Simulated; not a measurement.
The bismuth ion Bi4+, 79 electrons, occupied as [Xe] 4f14 5d10 6s1. All-electron calculation, scalar-relativistic Kohn-Sham, r2SCAN, spin-polarised, spherical densities, finite nucleus; open shells are filled with parallel spins first (spin-orbit coupling, left out, can overturn this in heavy ions); meta-GGA in the generalised Kohn-Sham scheme; Fermi nuclear charge, rms radius 5.5211 fm. Program: a radial shooting solver on a logarithmic mesh with Libxc functionals.

Local quantities along the radius. ELF = 1/(1 + alpha^2) is the electron localisation function; alpha = (tau - tau_W)/tau_unif compares the Pauli kinetic energy density with that of the uniform gas (summed over spins); r v_xc is r times the local exchange-correlation potential of spin up (hartree bohr, multiplicative part alone). tau is taken from the large components.

r (bohr),ELF,alpha,r v_xc
0.00126,0.999,0.02412,-0.1816
0.001681,0.999,0.02740,-0.2154
0.002259,0.999,0.03268,-0.2586
0.003014,0.998,0.04102,-0.3094
0.004052,0.997,0.05575,-0.3705
0.005447,0.993,0.08320,-0.4396
0.007265,0.982,0.1372,-0.5139
0.009768,0.936,0.2606,-0.5970
0.01303,0.775,0.5388,-0.6439
0.01752,0.461,1.081,-0.5671
0.02355,0.335,1.409,-0.6906
0.03141,0.505,0.9893,-0.8245
0.04223,0.721,0.6214,-1.023
0.05632,0.691,0.6683,-1.093
0.07573,0.406,1.208,-1.027
0.1018,0.428,1.157,-1.175
0.1358,0.695,0.6621,-1.501
0.1826,0.567,0.8746,-1.397
0.2435,0.290,1.563,-1.113
0.3274,0.646,0.7395,-1.736
0.4402,0.671,0.7001,-1.715
0.5871,0.343,1.385,-1.341
0.7893,0.488,1.024,-1.449
1.053,0.686,0.6773,-1.469
1.415,0.523,0.9556,-1.272
1.903,0.306,1.505,-1.014
2.538,0.192,2.054,-0.6537
3.412,0.081,3.377,-0.2091
4.551,0.010,9.815,0.1168

On this mesh the ELF has minima near r = 0.024, 0.087, 0.24, 0.68 bohr, which separate the shells, and maxima near 0.049 (0.74), 0.16 (0.70), 0.38 (0.72), 1.1 (0.69).

Self-consistent cycle (total energy in hartree, residual of the potential): 1: -21481.21388, 2e+01; 2: -21513.71066, 1e+01; 3: -21523.10336, 1e+00; 4: -21523.29855, 1e+00; 5: -21523.43745, 4e-02; 6: -21523.45343, 1e-02; 7: -21523.45359, 1e-02; 8: -21523.45364, 8e-04; 9: -21523.45365, 3e-05; 10: -21523.45365, 1e-05; 11: -21523.45365, 4e-06.

Time and hardware: the run behind this took 0.24 s of wall time on one thread of Arm Neoverse V2. The host was shared, so the time is rough.
